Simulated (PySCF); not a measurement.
C2H6BFO3.
Geometry (PBE0-D3(BJ)/def2-SVP, Å), atoms numbered from 1 in this order:
```xyz
13
C2H6BFO3 angstrom
C     -1.9087    0.0291    0.8079
C     -0.7784   -0.4103   -0.0808
F     -1.2435   -0.5409   -1.3660
O      0.2206    0.5465   -0.0768
B      1.5233    0.2268   -0.3749
O      2.4202    1.2324   -0.5628
O      1.9093   -1.0725   -0.4541
H     -2.2740    1.0095    0.4705
H     -1.5639    0.1168    1.8475
H     -2.7310   -0.6979    0.7637
H     -0.3690   -1.3936    0.2084
H      1.9966    2.0949   -0.5066
H      2.8418   -1.1533   -0.6749
```

Computed with core-valence-separated Tamm–Dancoff BHandHLYP/aug-pcX-1 (pcseg-1 on H) in PySCF, non-relativistic, gas phase, PBE0-D3(BJ)/def2-SVP geometry. No shift to experiment was applied.

**Question.** What does the B 1s absorption edge look like?

**Answer.** 
```csv
E (eV),f,core hole on,main final orbital
190.84,0.1037,B5,LUMO+11 (80 %)
192.19,0.0002,B5,LUMO (89 %)
193.21,0.0020,B5,LUMO+2 (63 %)
193.65,0.0014,B5,LUMO+1 (41 %)
193.93,0.0013,B5,LUMO+3 (63 %)
194.47,0.0007,B5,LUMO+4 (69 %)
194.74,0.0015,B5,LUMO+5 (70 %)
```

The first line with a tenth or more of the strongest one's intensity is at 190.84 eV (f = 0.104), with the hole on B5 (three-coordinate boron). It is also the strongest listed.

**Question.** List the carbon K-edge absorption lines.

**Answer.** 
```csv
E (eV),f,core hole on,main final orbital
285.48,0.0104,C1,LUMO+1 (51 %)
286.30,0.0584,C1,"LUMO+5/LUMO+6 (2 roots, f summed)"
286.81,0.0031,C1,LUMO (48 %)
287.16,0.0063,C1,spread
287.44,0.0036,C1,LUMO+2 (38 %)
287.63,0.0014,C1,LUMO+3 (46 %)
288.03,0.0029,C1,spread
288.23,0.0035,C1,spread
288.48,0.0052,C1,spread
288.53,0.0018,C1,spread
```

The first line with a tenth or more of the strongest one's intensity is at 285.48 eV (f = 0.010), with the hole on C1 (methyl carbon). The strongest listed is at 286.30 eV (f = 0.058, sum of 2; C1).

**Question.** Give energies, oscillator strengths and core holes at the F K edge.

**Answer.** 
```tsv
E (eV)	f	core hole on	main final orbital
686.11	0.0268	F3	spread
686.47	0.0110	F3	LUMO (40 %)
687.00	0.0028	F3	LUMO (31 %)
687.18	0.0010	F3	LUMO+1 (47 %)
687.35	0.0030	F3	LUMO+3 (39 %)
687.92	0.0003	F3	LUMO+4 (58 %)
688.19	0.0018	F3	LUMO+5 (56 %)
```

The first line with a tenth or more of the strongest one's intensity is at 686.11 eV (f = 0.027), with the hole on F3 (alkyl fluorine). It is also the strongest listed.

Roots within 0.03 eV whose holes lie on the same, on equivalent or on shared atoms are summed into one line, and the highest roots are left out, as the search may have cut off their partners. Final orbitals are the ground state's empty Kohn–Sham orbitals.

**Question.** What length of transition dipole belongs to the line at 190.84 eV?

**Answer.** From f = (2/3) ΔE |μ|² in atomic units, with ΔE = 7.013 Eh and f = 0.1037: |μ| = 0.149 au = 0.38 D.

The ionisation thresholds weren't computed; near and above them a finite basis only mimics Rydberg series and continuum.

One conformer stands for the species.

Time and hardware: the PySCF run behind this (13 atoms in its input) took 80 s on one thread (processor not recorded).
